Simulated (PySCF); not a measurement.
C4H9AlO, SMILES [CH3][Al]([CH2]C=C)[OH]. Atoms are numbered in the order given.

```xyz
15

Al     0.0509     0.0646     0.6736
C      1.1911    -1.0191    -0.5208
C      0.0454    -0.8981    -1.4474
C     -0.3608     0.2382    -2.0630
H      1.4431    -2.0484    -0.2459
H      2.0778    -0.4455    -0.8274
H     -0.6325    -1.7607    -1.4941
H      0.2577     1.1422    -2.0747
H     -1.2939     0.2679    -2.6297
C      0.3219     1.9863     0.8921
H      1.0327     2.3913     0.1543
H      0.7310     2.2046     1.8933
H     -0.6182     2.5533     0.7974
O     -1.1269    -0.8207     1.5547
H     -1.8306    -0.4214     2.0677
```

Geometry optimised at PBE0-D3(BJ)/def2-SVP. One conformer was computed; it need not be the lowest.

Two levels are set side by side: PBE/pcSseg-1 (PySCF) and HF/pcSseg-1 (PySCF). GIAO shifts against H2O (¹⁷O), TMS (¹H), TMS (¹³C) at the same level; non-relativistic, no solvent, atoms listed together averaged. Differences are taken from unrounded values.

```csv
quantity,PBE
δ(¹³C) of C2 (ppm),27.2
δ(¹³C) of C3 (ppm),147.3
δ(¹³C) of C4 (ppm),112.8
δ(¹H) of H7 (ppm),6.88
δ(¹³C) of C10 (ppm),-13.7
δ(¹⁷O) of O14 (ppm),50.8
δ(¹H) of H15 (ppm),1.66
```

Task: These are the PBE values. What does HF give? (Estimate from the structure and the level; the computed values follow.)

Result: 
```json
[
 {"quantity": "δ(¹³C) of C2 (ppm)", "HF": "15.8", "PBE minus HF": "11.4"},
 {"quantity": "δ(¹³C) of C3 (ppm)", "HF": "154.3", "PBE minus HF": "-7.0"},
 {"quantity": "δ(¹³C) of C4 (ppm)", "HF": "114.9", "PBE minus HF": "-2.1"},
 {"quantity": "δ(¹H) of H7 (ppm)", "HF": "7.04", "PBE minus HF": "-0.16"},
 {"quantity": "δ(¹³C) of C10 (ppm)", "HF": "-12.7", "PBE minus HF": "-0.9"},
 {"quantity": "δ(¹⁷O) of O14 (ppm)", "HF": "14.6", "PBE minus HF": "36.2"},
 {"quantity": "δ(¹H) of H15 (ppm)", "HF": "1.59", "PBE minus HF": "0.07"}
]
```

Rough cost on one machine, each run with all the roots and properties that it gave: HF against PBE within a factor of 2.
